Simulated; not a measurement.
Effect of the nuclear size on neutral oganesson, [Rn] 5f14 6d10 7s2 7p6. All-electron calculation, Dirac Kohn-Sham, PBE, spin-unpolarised, spherical densities, finite nucleus; Fermi nuclear charge, rms radius 6.14 fm. Program: a radial shooting solver on a logarithmic mesh with Libxc functionals. The rms radius is varied about that value; shifts are against it.

rms radius (fm)  total energy shift (eV)  density at nucleus (e/bohr^3)  1s1/2 shift (meV)  2s1/2 shift (meV)  6s1/2 shift (meV)  6p1/2 shift (meV)  7s1/2 shift (meV)  7p1/2 shift (meV)  7p3/2 shift (meV)
5.1904                             -1470                      7.303e+07            -502000            -116000               -673               -131               -118              -16.0               4.64
5.8223                              -484                      6.456e+07            -166000             -38200               -222              -43.3              -39.0              -5.31               1.54
6.1352                                 0                      6.103e+07              0.000              0.000              0.000              0.000              0.000              0.000              0.000
6.399                                407                      5.833e+07             139000              32000                186               36.5               32.7               4.47              -1.29
7.534                               2140                      4.893e+07             735000             168000                978                193                172               23.7              -6.85

Slopes of the eigenvalues against <r^2> in GHz/fm^2, as finite differences over the two radii next to the reference (eigenvalue slopes, not the field-shift constants of lines): 1s1/2 1.05e+07, 2s1/2 2410000, 6s1/2 14000, 6p1/2 2730, 7s1/2 2460, 7p1/2 336, 7p3/2 -97.1.

Cost: 5 timed runs behind this took 0.29 s of wall time each, on one thread (processor not recorded).
